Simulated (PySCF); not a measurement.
Substituent chemical shifts

Parent skeleton `[CH3:1][O:2][SiH2:3][CH:4]=[CH:5][SiH2:6][Cl:7]`; one hydrogen on atom 5 is replaced by X. Hydrogens on one atom are averaged.

Level of theory: GFN2-xTB geometry, shieldings: GIAO PBE0/pcSseg-1, in PySCF 2.14 (gas phase, no relativistic terms, equivalent nuclei averaged, single conformer).

δ = σ(ref) − σ, references computed at the same level: ¹³C and ²⁹Si and ¹H vs TMS; ¹⁷O vs H2O; HCl for ³⁵Cl.

Parent (X = H): C1 51.3, O2 -4.7, Si3 -25.1, C4 152.0, C5 162.6, Si6 -37.4, Cl7 -23.6, H(C1) 3.76, H(Si3) 5.18 ppm. Effects are Δδ = δ(X) − δ(H), positive for deshielding.

Question: Give Δδ (ppm) for X = COCH3, vinyl, Cl, CHCl2, C2H5, propynyl, CH3, ethynyl, CH2Cl.

Answer: 
```tsv
X	SMILES	C1	O2	Si3	C4	C5	Si6	Cl7	H(C1)	H(Si3)
COCH3	CO[SiH2]/C=C(/[SiH2]Cl)C(C)=O	+1.4	+32.1	-23.3	+43.2	-10.1	+15.2	-13.8	+0.04	-0.20
vinyl	C=C/C(=C/[SiH2]OC)[SiH2]Cl	+2.8	+2.5	-6.3	+7.0	+0.6	+6.5	-25.6	+0.11	+0.13
Cl	CO[SiH2]/C=C(\Cl)[SiH2]Cl	+2.6	-0.3	-8.2	+1.8	+0.1	+15.0	-24.7	+0.07	+0.09
CHCl2	CO[SiH2]/C=C(/[SiH2]Cl)C(Cl)Cl	+3.1	+14.7	-11.0	-4.9	+7.8	+4.9	-45.9	+0.05	-0.07
C2H5	CC/C(=C\[SiH2]OC)[SiH2]Cl	+2.1	+2.6	-9.9	-5.9	+14.1	+16.9	-22.7	+0.02	-0.08
propynyl	CC#C/C(=C\[SiH2]OC)[SiH2]Cl	+2.5	-0.2	-10.7	+8.5	-16.3	+9.2	-38.2	+0.06	-0.15
CH3	CO[SiH2]/C=C(\C)[SiH2]Cl	+2.4	+2.4	-10.5	-7.7	+5.6	+20.6	-31.0	+0.06	-0.11
ethynyl	C#C/C(=C/[SiH2]OC)[SiH2]Cl	-0.1	+3.9	+2.4	+4.6	-12.2	-2.9	+11.3	-0.04	+0.06
CH2Cl	CO[SiH2]/C=C(\CCl)[SiH2]Cl	+2.9	-2.7	-6.8	+5.8	+3.6	+17.2	-30.1	+0.10	+0.21
```

Question: Which position responds most, and to which substituents?

Answer: Cl7: from -45.9 ppm with CHCl2 to +11.3 ppm with ethynyl.

Unscaled 17O shifts of doubly bonded oxygen tend to come out too high, by tens of ppm or more. Experimental scales use liquid or dissolved standards, which lie at an offset from isolated H2O (liquid H2O: subtract about 36 ppm).

Timing: 10 timed runs behind this (PBE0/pcSseg-1 NMR shielding; inputs of 16 to 22 atoms) took 56 s to 2.2 min of wall time each (median 84 s), on one thread of various Arm Neoverse and Intel Xeon processors. The hosts were shared with other jobs.
